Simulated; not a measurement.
Species: Pu II. Configuration: [Rn] 5f4.5 6d0.5 7s2 (fractional occupations, a model configuration).

Method: Dirac Kohn-Sham, PBE, spin-unpolarised, spherical densities, finite nucleus; open shells are shared between the two j in proportion to 2j + 1; Fermi nuclear charge, rms radius 5.8948 fm; computed with a radial shooting solver on a logarithmic mesh with Libxc functionals.

Energy parts (hartree):
| part | energy |
|---|---|
| total | -29669.3161 |
| kinetic | 36706.2324 |
| electron-nucleus | -76871.4650 |
| Hartree | 10993.4474 |
| exchange-correlation | -497.5308 |

Orbitals (lengths in bohr, moments of r in powers of bohr; r(max) is where P^2 peaks; r(90%) holds 90 % of the orbital's charge):
orbital	occ.	eigenvalue (hartree)	<r>	r(max)	r(90%)	<r^2>	small-component weight
1s1/2	2	-4479.114	0.01323	0.007818	0.0246	0.0002466	1.34e-01
2s1/2	2	-843.8412	0.05470	0.04700	0.0867	0.003618	3.17e-02
2p1/2	2	-815.2941	0.04413	0.03331	0.0749	0.002477	3.19e-02
2p3/2	4	-658.7157	0.05463	0.04250	0.0889	0.003639	2.67e-02
3s1/2	2	-214.8544	0.1425	0.1328	0.211	0.02341	1.09e-02
3p1/2	2	-201.6338	0.1336	0.1227	0.202	0.02096	1.09e-02
3p3/2	4	-165.3539	0.1525	0.1409	0.229	0.02705	9.36e-03
3d3/2	4	-144.2048	0.1313	0.1082	0.204	0.02024	9.26e-03
3d5/2	6	-136.9304	0.1369	0.1130	0.211	0.02186	8.88e-03
4s1/2	2	-55.77702	0.3092	0.2951	0.443	0.1081	3.99e-03
4p1/2	2	-49.73523	0.3070	0.2907	0.445	0.1074	3.90e-03
4p3/2	4	-40.17341	0.3439	0.3258	0.497	0.1344	3.31e-03
4d3/2	4	-30.50233	0.3398	0.3132	0.503	0.1330	3.10e-03
4d5/2	6	-28.75506	0.3507	0.3232	0.518	0.1415	2.96e-03
4f5/2	6	-16.03371	0.3379	0.2735	0.523	0.1335	2.62e-03
4f7/2	8	-15.56979	0.3433	0.2778	0.530	0.1376	2.56e-03
5s1/2	2	-12.84956	0.6400	0.6098	0.903	0.4580	1.31e-03
5p1/2	2	-10.45680	0.6636	0.6258	0.944	0.4946	1.22e-03
5p3/2	4	-8.13132	0.7425	0.6977	1.06	0.6187	1.01e-03
5d3/2	4	-4.60542	0.8252	0.7494	1.20	0.7731	8.14e-04
5d5/2	6	-4.25753	0.8527	0.7727	1.24	0.8255	7.69e-04
5f5/2	1.92857	-0.55303	1.275	0.9672	2.04	1.982	3.73e-04
5f7/2	2.57143	-0.51046	1.311	0.9858	2.10	2.101	3.57e-04
6s1/2	2	-2.23611	1.399	1.287	1.98	2.184	3.27e-04
6p1/2	2	-1.52590	1.554	1.397	2.23	2.710	2.64e-04
6p3/2	4	-1.13328	1.786	1.588	2.57	3.585	2.00e-04
6d3/2	0.2	-0.35948	2.645	2.125	4.02	8.108	8.86e-05
6d5/2	0.3	-0.33192	2.779	2.227	4.23	8.953	7.98e-05
7s1/2	2	-0.38679	3.526	3.141	5.06	13.89	5.11e-05

The highest occupied level is 6d5/2 at -9.032 eV. The density falls to 0.001 e/bohr^3 at r = 4.90 bohr. The electron density at the nucleus is 7.245e+06 e/bohr^3. Summed over all electrons, <r^2> = 82.55 bohr^2, which gives a Langevin (diamagnetic) susceptibility term of -65.4 x 10^-6 cm^3/mol.

Cost: the calculation behind this took 0.31 s on one thread (processor not recorded).
